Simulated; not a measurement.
`BO[Si](O)(O)O` + `CB(N)N` → `BNB(C)N` + orthosilicic acid  (ligand exchange at a B–O bond)

Gas-phase electronic energies from the program, PBE0-D4/def2-TZVP geometries. CCSD(T)/CBS is the MP2 limit (def2-TZVPP, def2-QZVPP) plus CCSD(T) − MP2 in def2-TZVPP, frozen cores. This one scheme is used for every species. Functionals use def2-TZVPP. B3LYP here is the variant with VWN-RPA as its local correlation; programs differ in this. HSE06 is defined as in plane-wave codes. One conformer a species, not always the lowest.

`BO[Si](O)(O)O`:

Cartesian coordinates in Å:
```
B 1.768 0.936 -0.475
O 0.725 0.153 -0.809
Si -0.627 -0.295 0.012
O -1.193 0.863 1.000
O -1.834 -0.540 -1.042
O -0.159 -1.637 0.813
H 2.653 1.076 -1.271
H 1.800 1.478 0.601
H -0.678 1.067 1.781
H -1.613 -0.962 -1.873
H -0.842 -2.137 1.262
```

`CB(N)N`:

```xyz
11

C    -0.336   -0.273   -1.306
B     0.041    0.056    0.195
N     1.194    0.826    0.478
N    -0.764   -0.443    1.248
H    -1.412   -0.403   -1.449
H    -0.002    0.501   -2.001
H     0.141   -1.209   -1.619
H     1.515    1.046    1.404
H     1.781    1.193   -0.248
H    -1.587   -0.989    1.076
H    -0.570   -0.305    2.223
```

`BNB(C)N`:

```xyz
13

B     0.420   -1.716   -1.311
N     0.728   -0.581   -0.557
B    -0.157    0.276    0.228
C     0.460    1.510    0.988
N    -1.524   -0.010    0.293
H     1.288   -2.298   -1.897
H    -0.713   -2.105   -1.372
H     1.698   -0.303   -0.546
H     0.968    2.184    0.290
H    -0.277    2.099    1.537
H     1.220    1.183    1.706
H    -2.164    0.553    0.820
H    -1.947   -0.791   -0.179
```

`O[Si](O)(O)O`:

Z-matrix (Å, degrees):
```
Si
O 1 1.631
O 1 1.631 2 106.4
O 1 1.631 2 106.4 3 -124.1
O 1 1.631 2 115.9 3 118.0
H 2 0.958 1 116.6 3 -36.8
H 3 0.958 1 116.6 2 160.8
H 4 0.958 1 116.6 2 36.8
H 5 0.958 1 116.6 2 81.2
```

| level | ΔE (kJ/mol) | difference from CCSD(T)/CBS |
| --- | --- | --- |
| LDA (SPW92) | -11.7 | -7.3 |
| PBE-D4 | -7.1 | -2.7 |
| BLYP-D4 | -1.3 | 3.1 |
| r2SCAN-D4 | -3.5 | 0.9 |
| B97M-V | -2.1 | 2.3 |
| PBE0-D4 | -5.9 | -1.5 |
| B3LYP-D4 | -0.7 | 3.7 |
| r2SCANh-D4 | -3.5 | 0.9 |
| r2SCAN0-D4 | -3.4 | 1.0 |
| HSE06-D4 | -6.0 | -1.6 |
| BHLYP-D4 | 1.5 | 5.9 |
| CAM-B3LYP-D4 | -0.1 | 4.3 |
| ωB97X-V | -1.9 | 2.5 |
| ωB97M-V | -3.3 | 1.1 |
| B2PLYP | -1.8 | 2.6 |
| PBE | -7.1 | -2.7 |
| revPBE | -5.0 | -0.6 |
| BLYP | -0.8 | 3.6 |
| r2SCAN | -3.6 | 0.8 |
| PBE0 | -6.0 | -1.6 |
| B3LYP | -0.7 | 3.7 |
| r2SCANh | -3.5 | 0.9 |
| r2SCAN0 | -3.5 | 0.9 |
| HSE06 | -6.1 | -1.7 |
| BHLYP | 1.0 | 5.4 |
| CAM-B3LYP | -0.3 | 4.1 |
| LC-ωPBE | -2.9 | 1.5 |
| RPA@PBE/def2-TZVPP | -3.1 | 1.3 |
| MP2/def2-SVP | -0.6 | 3.8 |
| CCSD/def2-SVP | 0.2 | 4.6 |
| CCSD(T)/def2-SVP | -0.8 | 3.6 |
| HF/def2-TZVPP | 7.2 | 11.6 |
| SCS-MP2/def2-TZVPP | -2.3 | 2.1 |
| CCSD/def2-TZVPP | -3.2 | 1.2 |
| CCSD(T)/def2-TZVPP | -4.9 | -0.5 |
| HF/def2-QZVPP | 8.6 | 13.0 |
| MP2/def2-QZVPP | -4.2 | 0.2 |
| SCS-MP2/def2-QZVPP | -1.6 | 2.8 |
| MP2/CBS(def2) | -4.5 | -0.1 |
| CCSD/CBS(def2) | -2.7 | 1.7 |
| CCSD(T)/CBS | -4.4 | 0 |

Largest T1 diagnostic among the species: 0.012.

In def2-TZVPP, CCSD(T) changes the Hartree–Fock value by −12.1 kJ/mol (the triples alone add −1.7 kJ/mol) and MP2 changes it by −12.2 kJ/mol. Leaving LDA and LC-ωPBE aside and taking each functional with its dispersion term where it has one, the values, not all of them listed here, spread over 8.7 kJ/mol, from revPBE-D4 to BHLYP-D4. LDA lies −4.6 kJ/mol from PBE without D4.

CCSD(T)/CBS has its own doubt, a few kJ/mol and more with outer-core shells, so smaller differences from it don't rank the levels.

Wall-clock times of runs on species here (9 to 13 atoms): revPBE-D4/def2-TZVPP single point (4 runs), 1.8 to 3.4 s each; BHLYP-D4/def2-TZVPP single point (4 runs), 2.5 to 5.5 s each; r2SCAN0-D4/def2-TZVPP single point (4 runs), 4.2 to 7 s each; CCSD(T)/def2-SVP single point (4 runs), 3.9 to 9 s each; MP2/def2-QZVPP single point (3 runs), 22 to 32 s each; PBE0-D4/def2-TZVP vibrational analysis (4 runs), 2.3 to 4.1 min each. They ran on 2 to 4 threads of AMD EPYC 7R13 or Arm Neoverse V1 (where recorded). Some hosts were shared with other jobs. The program was a development build.
